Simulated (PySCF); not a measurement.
Compound: C4H12GeN2.
Cartesian coordinates in Å at the PBE0-D3(BJ)/def2-SVP level; atoms count from 1:
```
atom  x, y, z in Å
C1     3.1844   -0.0601    0.0146
N2     2.2905    0.1927   -1.0760
C3     1.0438    0.0303   -0.9332
Ge4    0.0261   -0.5738    0.6557
N5    -1.7318   -0.4287    0.1355
C6    -2.7293   -1.2661    0.7489
C7    -2.2206    0.8753   -0.2318
H8     3.7476    0.8595    0.2432
H9     2.6993   -0.4142    0.9474
H10    3.9303   -0.8095   -0.2952
H11    0.4117    0.2261   -1.8187
H12    0.3550    0.2826    1.9093
H13    0.2611   -2.0602    0.9841
H14   -2.3150   -2.2585    0.9831
H15   -3.1481   -0.8460    1.6892
H16   -3.5803   -1.4210    0.0593
H17   -2.5793    1.4751    0.6330
H18   -1.4377    1.4636   -0.7363
H19   -3.0668    0.7889   -0.9388
```

Computed with PySCF at PBE0/pcSseg-1 and CAM-B3LYP/def2-SVPD, non-relativistic, on one gas-phase PBE0-D3(BJ)/def2-SVP geometry that isn't relaxed in the solvent. The solvent is an IEF-PCM continuum (van der Waals radii × 1.2). The model holds no explicit solvent molecules, cavitation or dispersion. Spin–orbit coupling is left out although an atom past zinc is present.

Gas phase at PBE0/pcSseg-1: HOMO -6.15 eV, LUMO -0.70 eV, dipole 1.53 D.

Problem. What does the continuum do to the energy, the frontier levels and the dipole at PBE0/pcSseg-1 in chloroform and dimethylsulfoxide?

Solution. 
```tsv
solvent	ε	E(solvent) − E(gas) (kJ/mol)	polarisation term (kJ/mol)	distortion of the solute (kJ/mol)	HOMO (eV)	LUMO (eV)	dipole (D)
chloroform	4.711	-12.62	-13.79	1.17	-6.08	-0.70	1.91
dimethylsulfoxide	46.83	-17.94	-20.38	2.44	-6.08	-0.73	2.09
```

The first energy column is the sum of the next two and covers electrostatics alone. From chloroform to dimethylsulfoxide the lowering changes by a factor 1.42, Onsager's factor (ε − 1)/(2ε + 1) by 1.36 and ε itself by 9.9.

Problem. Which radius a makes the point-dipole formula ΔE = −[(ε − 1)/(2ε + 1)]·μ²/a³ give the value in dimethylsulfoxide, with the gas-phase dipole?

Solution. μ = 0.602 au and |ΔE| = 0.00683 Eh give a = 1.56 Å; the farthest nucleus lies 4.25 Å from the centroid of the nuclei, so such a sphere wouldn't even hold the nuclei. The formula assumes a rigid point dipole at the centre of a sphere.

Problem. Give the dipole vector in the frame of the coordinates (D, pointing from negative to positive charge), gas and dimethylsulfoxide.

Solution. Gas (-0.67, -0.23, 1.36), solvent (-0.92, -0.31, 1.86). Its length changes by +37 % and its direction by less than 1°.

Problem. Which IAO charges (PBE0/pcSseg-1) respond most in chloroform (means over atoms taken as equivalent)?

Solution. 
| atoms | environment | gas (e) | solvent (e) | change |
| --- | --- | --- | --- | --- |
| N2 | C=N nitrogen | -0.224 | -0.250 | -0.026 |
| N5 | nitrogen bonded to 2 C and Ge | -0.461 | -0.466 | -0.005 |
| H8/H9/H10 | methyl hydrogen | +0.142 | +0.147 | +0.005 |
| H11 | hydrogen on a C=N carbon | +0.146 | +0.150 | +0.004 |
| C1 | N-methyl carbon | -0.298 | -0.302 | -0.004 |
| Ge4 | germanium bonded to C, N and 2 H | +0.657 | +0.661 | +0.004 |

Problem. How do the nuclear quadrupole coupling constants eQVzz/h respond in chloroform?

Solution. 
```
    nucleus  Q (barn)  gas (MHz)  solvent (MHz)  η gas  η solvent
  14N at N2   0.02044      -5.53          -5.40   0.44       0.44
73Ge at Ge4    -0.196     -30.71         -29.78   0.13       0.22
  14N at N5   0.02044      -5.84          -5.79   0.19       0.19
```

Gas phase at CAM-B3LYP/def2-SVPD: HOMO -7.56 eV, LUMO 0.36 eV, dipole 1.58 D.

Problem. What does the continuum do to the energy, the frontier levels and the dipole at CAM-B3LYP/def2-SVPD in chloroform?

Solution. 
```json
{"solvent": "chloroform", "ε": "4.711", "E(solvent) − E(gas) (kJ/mol)": "-12.36", "polarisation term (kJ/mol)": "-13.79", "distortion of the solute (kJ/mol)": "1.43", "HOMO (eV)": "-7.47", "LUMO (eV)": "0.39", "dipole (D)": "2.04"}
```

Problem. How does the static polarisability (CAM-B3LYP/def2-SVPD, frozen core, with the continuum's full static response) change?

Solution. 
```csv
medium,isotropic (au),principal values (au),⟨r²⟩ of the electrons (bohr²)
gas,98.9,"80.0, 90.9, 125.9",1424.8
chloroform,122.3,"101.3, 114.9, 150.5",1424.8
```

The isotropic value in chloroform is 1.24 times the gas-phase one; no cavity-field correction is applied. ⟨r²⟩ is taken about the centre of nuclear charge.

Wall time of the runs with 19 atoms in the input: PBE0/pcSseg-1 NMR shielding (3 runs), 33 to 45 s each; TDDFT CAM-B3LYP/def2-SVPD (2 runs), 62 s to 5 min each. They ran on one thread of Arm Neoverse V1. Each time covers all that its run computed. The hosts were shared with other jobs.
